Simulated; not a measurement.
Reactions of AsH4NS (`N[AsH]S`).

Gas-phase electronic energies from the program, PBE0-D4/def2-TZVP geometries. CCSD(T)/CBS adds triple-zeta CCSD(T) − MP2 to the extrapolated MP2 energy (def2 sets, frozen cores). This one scheme is used for every species. Functionals use def2-TZVPP. B3LYP here is the variant with VWN-RPA as its local correlation; programs differ in this. Elements past krypton have def2 core potentials. For As, Ge, Sn outer-core shells are correlated without core-valence functions, which leaves a few kJ/mol of doubt a bond. Scalar relativity is left out up to krypton. Each species was taken in one conformer, which may not be the lowest.

```tsv
reaction	CCSD(T)/CBS(def2) (eV)
`N[AsH]S` + `CCCNC` → `CN[AsH]N` + `CCCS`	?
`N[AsH]S` + `FB(S)[SiH2][SiH3]` → `[SiH3][SiH2][AsH]S` + `NB(F)S`	-1.92
`N[AsH]S` + `CC[Si]C` → `CC[AsH]N` + `C[Si]S`	-0.87
`N[AsH]S` + `[OH][GeH]([OH])[CH2]F` → `N[AsH]O` + `[OH][GeH]([SH])[CH2]F`	0.10
`N[AsH]S` + `[SiH3][Al]([Cl])[Cl]` → `N[AsH][SiH3]` + `[SH][Al]([Cl])[Cl]`	?
`N[AsH]S` + `[BH2][SnH2][CH2]F` → `B[AsH]N` + `F[CH2][SnH2][SH]`	-0.67
```

Fill in the missing values. (Estimate.)

The calculation gave: `N[AsH]S` + `CCCNC` → `CN[AsH]N` + `CCCS`: +0.35 eV; `N[AsH]S` + `[SiH3][Al]([Cl])[Cl]` → `N[AsH][SiH3]` + `[SH][Al]([Cl])[Cl]`: -0.97 eV.

Largest T1 diagnostic: 0.015, for `FB(S)[SiH2][SiH3]`.

Wall times of runs on species here (5 to 16 atoms): PBE0-D4/def2-TZVPP single point (19 runs), 1.6 to 8.5 s each; PBE0-D4/def2-TZVP vibrational analysis (12 runs), 32 s to 3.5 min each. They ran on 2 to 4 threads of various AMD EPYC, Arm Neoverse and Intel Xeon processors (where recorded). Some hosts were shared, and the program was a development build.
